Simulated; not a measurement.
Results of a calculation; reference values are marked as such.
Dispersion coefficients C6 (hartree bohr^6) between ground-configuration atoms and ions, from the Casimir-Polder integral (3/pi) of alpha_A(iw) alpha_B(iw). Level of theory: scalar-relativistic Kohn-Sham, LB94 model potential, spin-unpolarised, spherical densities, finite nucleus; Fermi nuclear charge, rms radius of each element as measured or else 0.836 A^(1/3) + 0.57 fm (a radial shooting solver on a logarithmic mesh with Libxc functionals). Response by self-consistent Sternheimer equations with the Hartree and adiabatic LDA kernel, the relativistic mass of each level held fixed and spin-orbit coupling left out. For heavy and open-shell atoms this level of theory can miss by tens of per cent.

\begin{tabular}{lrrrrrr}
C6 & Rn & Fr+ & Ra2+ & Ac3+ & Th4+ & Pa5+ \\ \hline
Rn & 396.7 &  &  &  &  &  \\
Fr+ & 281.4 & 203.5 &  &  &  &  \\
Ra2+ & 213.3 & 156.5 & 121.7 &  &  &  \\
Ac3+ & 168.6 & 125.1 & 98.07 & 79.60 &  &  \\
Th4+ & 137.2 & 102.7 & 81.10 & 66.21 & 55.33 &  \\
Pa5+ & 114.2 & 86.09 & 68.36 & 56.08 & 47.06 & 40.17 \\
\end{tabular}

Static polarisabilities (bohr^3): Rn ([Rn]) 32.80, Fr+ ([Rn]) 19.90, Ra2+ ([Rn]) 13.64, Ac3+ ([Rn]) 10.04, Th4+ ([Rn]) 7.735, Pa5+ ([Rn]) 6.160. The combination rule 2 Ca Cb / ((alpha_b/alpha_a) Ca + (alpha_a/alpha_b) Cb) gives 67.92 for Pa5+-Ra2+, against 68.36 from the integral.

Timing: 6 timed runs behind this took 0.73 to 0.92 s of wall time each (median 0.74 s), on one thread (processor not recorded).
